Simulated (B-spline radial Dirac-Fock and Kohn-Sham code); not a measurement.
# Db 6d3/2: cross section and angular parameters

System: atomic dubnium, [Rn] 5f14 6d3 7s2 (predicted ground configuration); threshold 5.95 eV (orbital energy of the model). These are calculated numbers from a radial B-spline solver; the model is Dirac-Hartree-Slater photoionisation with a Latter tail; cross sections with all multipoles, angular parameters from the dipole term and its interference with E2.

For linearly polarised light dσ/dΩ = σ/(4π) [1 + β P₂(cos θ) + (δ + γ cos²θ) sin θ cos φ], with θ from the polarisation vector and φ the angle between the beam and the projection of the electron momentum on the plane normal to the polarisation.

```csv
hν (eV),σ (kb),β,γ,δ
62,461,1.068,0.083,0.017
86.5,159,1.406,0.074,0.002
100,96.7,1.566,0.017,-0.003
127,41.3,1.805,-0.036,0.008
162,16.6,1.868,0.206,0.009
200,7.79,1.479,0.528,-0.032
218,5.94,1.135,0.589,-0.051
316,3.06,-0.578,0.118,-0.010
352,?,?,?,?
400,2.80,-0.752,-0.106,0.063
419,2.77,-0.717,-0.112,0.072
482,2.70,-0.551,-0.077,0.089
527,2.63,-0.421,-0.031,0.092
677,2.36,-0.049,0.122,0.078
717,2.28,0.032,0.152,0.073
735,2.24,0.066,0.164,0.070
740,2.23,0.075,0.167,0.069
800,2.11,0.178,0.200,0.060
1000,1.74,0.444,0.249,0.035
1120,1.54,0.562,0.248,0.023
1253.6,1.36,0.670,0.232,0.013
1980,0.715,1.019,0.077,-0.004
2020,0.692,1.031,0.070,-0.004
2990,0.348,1.234,-0.036,0.008
3010,0.344,1.237,-0.037,0.009
5340,0.105,1.414,0.108,0.049
6000,0.0801,1.435,0.195,0.059
6070,0.0780,1.437,0.205,0.060
8047.8,0.0392,1.466,0.503,0.084
```

Q: Give the values at 352 eV.

A: σ = 2.89 kb, β = -0.749, γ = -0.028, δ = 0.027.
